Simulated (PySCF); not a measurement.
These 3 structures share the formula C9H12N2. Computed with PBE0-D3(BJ)/def2-SVP geometry optimisation, gas phase in PySCF. One conformer each; no zero-point energy, no entropy. No frequencies were run at this level. Point groups hold within 0.08 Å.

Question: Order them by energy at this level, lowest first, and give relative energies in kcal/mol.
A. `[CH3:1][N:2]([CH3:3])[C@H:4]1[CH:5]=[CH:6][C@H:7]([C:8]#[N:9])[CH:10]=[CH:11]1` with C1–N2–C4–C5 158°
B. `[CH2:1]=[N:2][c:3]1[cH:4][cH:5][c:6]([N:7]([CH3:8])[CH3:9])[cH:10][cH:11]1` with C1–N2–C3–C4 151°
C. `[CH:1]#[C:2][c:3]1[cH:4][c:5]([CH2:6][CH2:7][CH3:8])[n:9][n:10]1[CH3:11]` with C4–C5–C6–C7 73°, C5–C6–C7–C8 64°

Answer: B (0.0), A (27.0), C (28.0).

As drawn, the lowest has a C=N bond, which the highest lacks; the highest has a C≡C bond and an N–N linkage, which the lowest lacks. Neighbours under 2.5 kcal/mol apart (CN(C)[C@H]1C=C[C@H](C#N)C=C1 and C#Cc1cc(CCC)nn1C) can change places with a better method, another conformer or zero-point energy.

| SMILES | E (Eh) | E rel (kcal/mol) | dipole (D) | point group | A, B, C (MHz) |
| --- | --- | --- | --- | --- | --- |
| C=Nc1ccc(N(C)C)cc1 | -458.79910 | 0.0 | 3.38 | C1 | 3240, 592.7, 507.6 |
| CN(C)[C@H]1C=C[C@H](C#N)C=C1 | -458.75606 | 27.0 | 4.21 | C1 | 2945, 608.9, 579.3 |
| C#Cc1cc(CCC)nn1C | -458.75441 | 28.0 | 1.49 | C1 | 2232, 628.6, 561.0 |

Run times: 3 timed runs behind this (PBE0-D3(BJ)/def2-SVP geometry optimisation; inputs of 23 atoms) took 2.8 to 10 min of wall time each, on 1 to 2 threads of Intel Xeon Platinum 8259CL (where recorded). Some hosts were shared with other jobs, which can slow a run.
